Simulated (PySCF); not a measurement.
CH7AlO3, neutral, multiplicity 1. Atoms are numbered in the order given.

```xyz
12

Al     0.1735    -0.0466    -0.1725
C      1.5981     1.2362    -0.5425
H      2.2367     0.9055    -1.3797
H      2.2610     1.3857     0.3256
H      1.1912     2.2216    -0.8232
O      0.5009    -1.4892     0.7461
H      1.3414    -1.9426     0.7998
O     -1.2257    -0.1423    -1.2078
H     -1.2446    -0.3023    -2.1502
O     -1.1119     0.4904     1.2431
H     -1.0301    -0.3156     1.7836
H     -1.9059     0.3657     0.6891
```
Charge 0, spin multiplicity 1.

Coordinates come from a PBE0-D3(BJ)/def2-SVP optimisation. Other conformers were not sampled.

All values below come from B3LYP/pcSseg-1 in PySCF.

GIAO shieldings, no solvent; atoms listed in one row are averaged. δ = σ(ref) − σ: ¹³C against TMS (σ = 181.3 ppm); ¹H against TMS (σ = 31.68 ppm); ¹⁷O against H2O (σ = 333.8 ppm), references at their B3LYP-D3(BJ)/def2-TZVP geometries, non-relativistic.

Question: Estimate the chemical shifts. (An estimate is asked for; the answer gives what the named calculation found.)

Answer: 
| nucleus | atoms | count | δ (ppm) |
|---|---|---|---|
| ¹³C | C2 | 1 | -16.0 |
| ¹H | H12 | 1 | 4.63 |
| ¹H | H11 | 1 | 4.14 |
| ¹H | H7 | 1 | 1.17 |
| ¹H | H9 | 1 | 1.04 |
| ¹H | H3, H4, H5 | 3 | -0.51 |
| ¹⁷O | O10 | 1 | 60.5 |
| ¹⁷O | O6 | 1 | 32.7 |
| ¹⁷O | O8 | 1 | 28.0 |
